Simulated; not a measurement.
Question: Th I, configuration [Rn] 6d2 7s2. Method: Dirac Kohn-Sham, LDA (Slater exchange, VWN5 correlation), spin-unpolarised, spherical densities, point nucleus; open shells are shared between the two j in proportion to 2j + 1; computed with a radial shooting solver on a logarithmic mesh with Libxc functionals.

Spin-orbit splittings of the eigenvalues, e(l+1/2) - e(l-1/2), with zeta = 2 splitting/(2l+1) and mean radii in bohr:

| shell | occ. | splitting (eV) | zeta (eV) | <r> j=l-1/2 | <r> j=l+1/2 |
|---|---|---|---|---|---|
| 2p | 6 | 3431 | 2288 | 0.04747 | 0.05743 |
| 3p | 6 | ? | ? | 0.1431 | 0.1611 |
| 3d | 10 | 161.3 | 64.51 | 0.1390 | 0.1444 |
| 4p | 6 | 202.8 | 135.2 | 0.3304 | 0.3667 |
| 4d | 10 | 37.49 | 15.00 | 0.3645 | 0.3755 |
| 4f | 14 | 9.560 | 2.731 | 0.3677 | 0.3732 |
| 5p | 6 | 46.77 | 31.18 | 0.7282 | 0.8080 |
| 5d | 10 | 6.867 | 2.747 | 0.9139 | 0.9425 |
| 6p | 6 | 7.942 | 5.295 | 1.717 | 1.946 |
| 6d | 2 | 0.5248 | 0.2099 | 3.052 | 3.226 |

Estimate the 3p splitting.

Answer: 785.8 eV (zeta = 523.9 eV).

Timing: the run behind this took 0.17 s (wall time) on one thread (processor not recorded).
